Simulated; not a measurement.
Two members of one family (SiC nanocrystals, H-capped), computed with an electronic-structure code in the gas phase. A negative affinity means that the extra electron isn't bound at that geometry and level; within about 0.2 eV of zero the sign isn't settled. Binding counts from free atoms in the multiplicity of their measured ground term, without zero-point energy. Sets without diffuse functions give affinities that are too small. A dash marks a value that wasn't run or was left out as unsound. The structures are stationary points that may keep the symmetry of their start. Remarks come from the PBE and PBE0 runs and from stability tests at other levels; not every state was tested. A HOMO above zero means that the electron is unbound at that level and held by the basis, or that self-interaction error raises the level; the energy of removing that electron tells which.

First: C10H28Si11, cut from wurtzite (singlet, charge 0, PBE-D4/def2-SVP geometry).

Cartesian coordinates in Å:
```
Si -0.538 3.445 1.483
C 0.913 2.217 1.375
Si -0.528 -0.668 3.126
C 0.985 -1.819 3.040
Si -2.517 1.044 1.474
C -2.041 2.665 0.609
C -1.058 -0.174 1.367
Si 0.405 0.646 0.448
Si 1.438 -2.196 1.239
C 1.868 -0.582 0.340
Si -1.623 2.342 -1.215
C -0.166 1.122 -1.315
Si 1.265 1.938 -2.268
Si 2.339 -0.887 -1.472
C 2.762 0.763 -2.302
Si -1.558 -1.762 0.431
C -0.055 -2.948 0.333
C -2.100 -1.289 -1.320
Si -0.667 -0.468 -2.248
Si 0.418 -3.322 -1.466
C 0.825 -1.671 -2.309
H -0.884 3.731 2.922
H -0.183 4.747 0.813
H 1.258 1.946 2.395
H 1.772 2.690 0.853
H -0.209 0.567 3.932
H -1.682 -1.365 3.804
H 1.857 -1.346 3.542
H 0.777 -2.767 3.579
H -2.854 1.316 2.921
H -3.755 0.459 0.836
H -2.902 3.368 0.662
H 2.606 -3.151 1.186
H 2.740 -0.118 0.855
H -1.255 3.641 -1.893
H -2.834 1.797 -1.935
H 1.635 3.248 -1.615
H 0.804 2.245 -3.671
H 3.518 -1.827 -1.554
H 3.624 1.224 -1.775
H 3.084 0.583 -3.351
H -2.677 -2.442 1.182
H -0.323 -3.904 0.835
H -2.968 -0.598 -1.277
H -2.432 -2.195 -1.869
H -1.068 -0.104 -3.657
H 1.616 -4.240 -1.511
H -0.707 -4.029 -2.182
H 1.077 -1.870 -3.374
```

```json
{"level": "PBE-D4/def2-SVP", "HOMO (eV)": "-6.23", "LUMO (eV)": "-0.71", "gap (eV)": "5.52", "vertical EA (eV)": "–", "binding per atom (eV)": "4.11"}
{"level": "PBE-D4/def2-TZVP", "HOMO (eV)": "-6.30", "LUMO (eV)": "-1.02", "gap (eV)": "5.28", "vertical EA (eV)": "-0.37", "binding per atom (eV)": "4.10"}
{"level": "r2SCAN-D4/def2-TZVP", "HOMO (eV)": "-6.54", "LUMO (eV)": "-0.75", "gap (eV)": "5.79", "vertical EA (eV)": "–", "binding per atom (eV)": "4.07"}
{"level": "PBE0-D4/def2-SVP", "HOMO (eV)": "-7.39", "LUMO (eV)": "0.07", "gap (eV)": "7.46", "vertical EA (eV)": "–", "binding per atom (eV)": "4.09"}
{"level": "PBE0-D4/def2-TZVP", "HOMO (eV)": "-7.41", "LUMO (eV)": "-0.22", "gap (eV)": "7.19", "vertical EA (eV)": "-0.70", "binding per atom (eV)": "4.08"}
```

Remarks: HOMO above zero (-1 doublet).

Second: C9H28Si13, cut from zinc blende (singlet, charge 0, PBE-D4/def2-SVP geometry).

Cartesian coordinates in Å:
```
Si -2.154 2.196 1.325
Si 0.014 0.986 3.199
Si -1.371 3.256 -1.503
Si -3.052 0.643 -1.218
Si -0.871 -0.558 0.648
Si -1.783 -2.117 -1.884
Si -0.090 0.482 -2.167
Si 0.386 -3.326 -0.009
Si 0.809 2.034 0.377
Si 2.986 0.826 2.268
Si 2.079 -0.727 -0.290
Si 1.283 -1.774 2.533
Si 1.181 -2.293 -2.844
C -2.703 2.361 -0.486
C -0.555 1.169 1.394
C 1.609 -0.044 3.243
C 0.206 2.203 -1.418
C -1.457 -0.390 -1.161
C 0.722 -1.604 0.725
C -0.177 -3.130 -1.812
C 1.485 -0.579 -2.089
C 2.390 0.986 0.472
H -1.907 3.558 1.924
H -3.229 1.515 2.134
H -1.067 0.307 4.005
H 0.254 2.351 3.795
H -1.115 4.632 -0.940
H -1.820 3.413 -2.935
H -4.134 -0.050 -0.426
H -3.523 0.767 -2.646
H -1.950 -1.247 1.450
H -2.866 -2.804 -1.092
H -2.256 -1.986 -3.311
H -0.541 0.621 -3.602
H -0.682 -4.023 0.798
H 1.643 -4.158 0.060
H 1.069 3.404 0.957
H 3.263 2.190 2.852
H 4.262 0.023 2.328
H 3.347 -1.546 -0.238
H 0.213 -2.474 3.334
H 2.537 -2.612 2.596
H 0.743 -2.164 -4.282
H 2.446 -3.114 -2.811
H -3.643 2.955 -0.517
H 1.930 -0.153 4.305
H 1.004 2.709 -2.008
H -0.380 -4.142 -2.231
H 2.281 -0.067 -2.679
H 3.183 1.494 -0.122
```

Task: What does the change do? Estimate second minus first.

Result: 
```
              level  Δ HOMO (eV)  Δ LUMO (eV)  Δ gap (eV)  Δ vertical EA (eV)  Δ binding per atom (eV)
    PBE-D4/def2-SVP        -0.29        -0.84       -0.56                   –                    -0.08
   PBE-D4/def2-TZVP        -0.28        -0.79       -0.51                0.83                    -0.07
r2SCAN-D4/def2-TZVP        -0.29        -0.82       -0.53                   –                    -0.06
   PBE0-D4/def2-SVP        -0.28        -0.88       -0.59                   –                    -0.07
  PBE0-D4/def2-TZVP        -0.28        -0.82       -0.54                0.83                    -0.07
```

Remarks: HOMO above zero (-1 doublet).

Wall time of the runs with 49 to 50 atoms in the input: PBE-D4/def2-SVP single point (2 runs), 8 to 12 s each; PBE0-D4/def2-SVP single point (2 runs), 8 to 12 s each; r2SCAN-D4/def2-TZVP single point (2 runs), 12 s each; PBE-D4/def2-TZVP single point (5 runs), 9.5 to 20 s each; PBE-D4/def2-SVP relaxation (2 runs), 22 to 29 s each; PBE0-D4/def2-TZVP single point (8 runs), 7 s to 1.7 min each. They ran on one NVIDIA H100 GPU, with 2 threads of AMD EPYC 7R13. Launch command: `dft run in.yaml --threads 2 --pin off --events-out ev --progress --plain --max-ram 32768MiB --backend cuda --devices 0, --max-vram 18GiB`. The times give a sense of scale, and aren't a controlled comparison. The hosts and some GPUs were shared, and the program was a development build.
